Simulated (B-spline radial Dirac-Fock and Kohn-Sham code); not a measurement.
Form factor and incoherent scattering function of U

System: neutral uranium, configuration [Rn] 5f1 6d3 7s2 (not the ground configuration).

Calculated with a radial finite-basis atomic code, using Dirac-Fock densities. f₀ is the Fourier transform of the spherical electron density, S the Waller-Hartree incoherent function, and s = sin θ/λ. The electron scattering factor follows from the Mott-Bethe formula f_e = 0.023934 Å⁻¹·(Z − f₀)/s².

```
s (Å⁻¹)      f₀       S  f_e (Å)
      0  92.000   0.000        –
   0.05  90.128   2.341   17.926
    0.1  85.836   6.131   14.752
   0.15  81.040   9.472   11.659
    0.2  76.473  12.640    9.291
   0.25  72.229  15.604    7.571
    0.3  68.305  18.395    6.301
   0.35  64.697  21.022    5.335
    0.4  61.385  23.431    4.580
   0.45  58.334  25.606    3.979
    0.5  55.503  27.598    3.494
    0.6  50.381  31.283    2.767
    0.7  45.867  34.753    2.253
    0.8  41.906  38.005    1.873
    0.9  38.450  41.015    1.582
      1  35.428  43.764    1.354
    1.1  32.753  46.237    1.172
    1.2  30.352  48.440    1.025
    1.4  26.172  52.197    0.804
    1.6  22.694  55.413    0.648
    1.8  19.887  58.319    0.533
      2  17.717  61.002    0.444
    2.5  14.342  66.874    0.297
      3  12.297  71.479    0.212
    3.5  10.499  74.876    0.159
      4   8.825  77.408    0.124
      5   6.376  81.018    0.082
      6   5.133  83.529    0.058
```

f₀ starts at the number of electrons, 92, and has fallen to half at s ≈ 0.70 Å⁻¹. The sum of ⟨r²⟩ over the electrons is 109.9 bohr². It fixes the forward electron scattering factor, f_e(0) = (a₀/3)Σ⟨r²⟩ = 19.390 Å.
